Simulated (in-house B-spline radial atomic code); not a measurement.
A calculation on Db VI (Db5+) (with a hole in an inner shell): its settings, and results tabulated from the run. All numbers are computed (Dirac-Hartree-Fock, average of the jj configuration; Fermi nucleus of rms radius 5.95995 fm) with a radial B-spline atomic code at the basis-set limit, not measured.

In the input, a minus or plus after the letter marks the j = l - 1/2 or j = l + 1/2 subshell.

Command:
```bash
python run_scf.py task.json out
```
Settings (nuclear radius in fm, mass in u):
```
Z                105
configuration    1s2 2s2 2p6 3s2 3p6 3d10 4s2 4p-2 4p+3 4d10 4f14 5s2 5p6 5d10 5f14 6s2 6p6 6d1
hamiltonian      dirac
method           hf
spin_polarised   False
nucleus          fermi
rms_radius       5.95995
atomic_mass      268.12567
speed_of_light   137.035999084
```

Output (hartree, bohr):
```
 radial grid: 70 intervals, B-splines of order 8, outer radius 33.6842 bohr

 iter        energy (Eh)    residual
    1      -39612.314499    3.06e+00
    2      -39625.801893    6.16e-01
    3      -39633.121640    1.35e-01
    4      -39633.397896    5.41e-02
    5      -39633.427945    1.71e-02
    6      -39633.430230    3.18e-03
    7      -39633.430352    1.15e-03
    8      -39633.430382    1.88e-04
    9      -39633.430383    6.25e-06
   10      -39633.430383    5.45e-07

 total energy                    -39633.43038
 kinetic                           52976.4901
 electron-nucleus                -106198.9784
 electron-electron                 13589.0579

 first-order corrections (not in the total)
   Gaunt                            68.6834
   retardation                      -7.0726
   frequency dependence             -1.8753
   self-energy                      62.0720
   Uehling                         -19.4743
   Wichmann-Kroll                    1.1791
   recoil                            0.0422

 orbital      occ     eigenvalue          <r>       <r^2>       <1/r>       <r^4>       r_max    small
 1s1/2      2.000     -5958.8528    0.0110597 0.000175778     159.106 9.34117e-08    0.006221  1.75e-01
 2s1/2      2.000     -1185.0187    0.0454543   0.0025262     41.6536 1.17244e-05     0.03909  4.24e-02
 2p1/2      2.000     -1148.1298    0.0359756  0.00167819      41.792 6.38245e-06     0.02659  4.28e-02
 2p3/2      4.000      -869.5166    0.0481144  0.00282734     26.6011 1.58075e-05     0.03735  3.38e-02
 3s1/2      2.000      -317.4869      0.11938   0.0164953     14.8443 0.000417304      0.1115  1.48e-02
 3p1/2      2.000      -300.4096     0.111173   0.0145879      14.787 0.000344305      0.1022  1.48e-02
 3p3/2      4.000      -233.4358     0.132851   0.0205798     10.7499 0.000666141      0.1232  1.22e-02
 3d3/2      4.000      -207.3067     0.113708   0.0151901     10.6407 0.000407224     0.09373  1.21e-02
 3d5/2      6.000      -195.0455     0.119786   0.0167299     9.95756 0.000484461     0.09906  1.15e-02
 4s1/2      2.000       -90.9576     0.256358   0.0743756     6.35648  0.00790021      0.2467  5.66e-03
 4p1/2      2.000       -83.0285     0.252762   0.0729164     6.25375   0.0077666      0.2416  5.56e-03
 4p3/2      3.000       -64.2257      0.29295   0.0976895     4.89832   0.0139268      0.2803  4.59e-03
 4d3/2      4.000       -51.5831      0.28435   0.0931441     4.73511   0.0132158      0.2663  4.38e-03
 4d5/2      6.000       -48.2000     0.295399    0.100301     4.49281   0.0152618      0.2767  4.15e-03
 4f5/2      6.000       -31.7631     0.275716   0.0878559     4.25993    0.013105      0.2287  3.79e-03
 4f7/2      8.000       -30.8009     0.280837   0.0910002     4.17045    0.014001      0.2331  3.70e-03
 5s1/2      2.000       -24.3996     0.516643    0.298513      2.8876    0.124097      0.4969  2.00e-03
 5p1/2      2.000       -20.8712     0.529077    0.314526     2.78047    0.140153      0.5045  1.90e-03
 5p3/2      4.000       -15.7360     0.607192    0.414516     2.28832    0.244391      0.5781  1.57e-03
 5d3/2      4.000       -10.5112     0.654611    0.486298     2.05902    0.352296      0.6038  1.30e-03
 5d5/2      6.000        -9.7303     0.680825    0.525774     1.96016    0.412165      0.6265  1.22e-03
 5f5/2      6.000        -3.6230     0.838213    0.823975     1.55179     1.18725      0.6985  8.05e-04
 5f7/2      8.000        -3.4805     0.859367    0.866887     1.51053     1.32167      0.7127  7.70e-04
 6s1/2      2.000        -5.7649      1.10125     1.35304      1.2437     2.59535        1.02  5.36e-04
 6p1/2      2.000        -4.5031      1.18365     1.56836      1.1457     3.54391       1.082  4.67e-04
 6p3/2      4.000        -3.4914      1.39941     2.18704    0.929158     6.86947       1.272  3.35e-04
 6d3/2      0.400        -2.1449      1.77968     3.56482    0.714368     19.0082        1.56  2.01e-04
 6d5/2      0.600        -2.0779      1.85411     3.85971    0.680217     22.0878       1.633  1.83e-04
```

Time taken, with all properties: 1.5 s on 1 thread of Arm Neoverse V2 (shared host).

For the Dirac Hamiltonian the kinetic term is c α·p + (β - 1)c².
